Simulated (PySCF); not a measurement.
The aim was a calculation of C₂H₆N, doublet, at a GFN2-xTB geometry with M062X/cc-pVDZ in PySCF.

Here is a job for PySCF.
```python
from pyscf import gto, scf, dft

mol = gto.M(
    atom='''
C     1.23129600   -0.25669769   -0.09655273
C    -0.05799116    0.17393746    0.49940779
N    -1.20100732    0.14966202   -0.31016964
H     1.64723200    0.48863493   -0.78864494
H     1.96813276   -0.42204686    0.68733552
Hh     1.10338449   -1.18365188   -0.65721155
H    -0.05524989    0.94758192    1.24931036
H    -2.06668125    0.26362547    0.19896649
H    -1.22959588   -0.64521633   -0.93569883
''',
    basis='cc-pvdz',
    spin=1,
    verbose=4,
)

mf = dft.UKS(mol)
mf.xc = 'm062x'
mf.kernel()
```

Output, abridged:

```
Traceback (most recent call last):
  File "input.py", line 3, in <module>
  File "site-packages/pyscf/gto/mole.py", line 119, in M
  File "site-packages/pyscf/gto/mole.py", line 2558, in build
  File "site-packages/pyscf/gto/mole.py", line 394, in format_atom
  File "site-packages/pyscf/gto/mole.py", line 394, in <listcomp>
  File "site-packages/pyscf/gto/mole.py", line 373, in str2atm
  File "site-packages/pyscf/data/elements.py", line 1218, in _atom_symbol
RuntimeError: Unsupported atom symbol HH
```

**Question.** Why isn't this the intended calculation, and what should change?

**Answer.** The element symbol of atom 6 was typed as Hh. The program stops before any SCF cycle: `RuntimeError: Unsupported atom symbol HH`. Mend: type H.
```diff
-Hh     1.10338449   -1.18365188   -0.65721155
+H     1.10338449   -1.18365188   -0.65721155
```
The mended run converges to -134.44900 Eh.
